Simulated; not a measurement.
Reactions of CH8O2Si2 (`C[SiH](O)[SiH2]O`).

Calculated with an electronic-structure code (gas phase, PBE0-D4/def2-TZVP geometries, no zero-point term in ΔE). CCSD(T)/CBS is the MP2 limit (def2-TZVPP, def2-QZVPP) plus CCSD(T) − MP2 in def2-TZVPP, frozen cores. This one scheme is used for every species. Functionals use def2-TZVPP. B3LYP here is the variant with VWN-RPA as its local correlation; programs differ in this. Each species was taken in one conformer, which may not be the lowest.

```csv
reaction,B3LYP-D4 (kJ/mol)
`C[SiH](O)[SiH2]O` → `C[SiH](O)O` + `[SiH2]`,191
`C[SiH](O)[SiH2]O` + H₂ → `C[SiH2][SiH2]O` + H₂O,71
`C[SiH](O)[SiH2]O` + `FC(F)(F)S` → `CSC(F)(F)F` + `O[SiH2][SiH2]O`,45
`C[SiH](O)[SiH2]O` + `N=C=O` → `O=C=N[SiH2]O` + `C[SiH2]O`,-115
```

Problem. Give the CCSD(T)/CBS values in the same order. (An estimate is asked.)

Solution. Computed: 191, 67, 45, -119 kJ/mol.

Largest T1 diagnostic: 0.018, for `N=C=O`.

Wall times of runs on species here: PBE0-D4/def2-TZVP vibrational analysis (11 runs), 0.15 s to 3 min each. They ran on 2 to 4 threads of various AMD EPYC, Arm Neoverse and Intel Xeon processors (where recorded). Some shared hosts; development build.
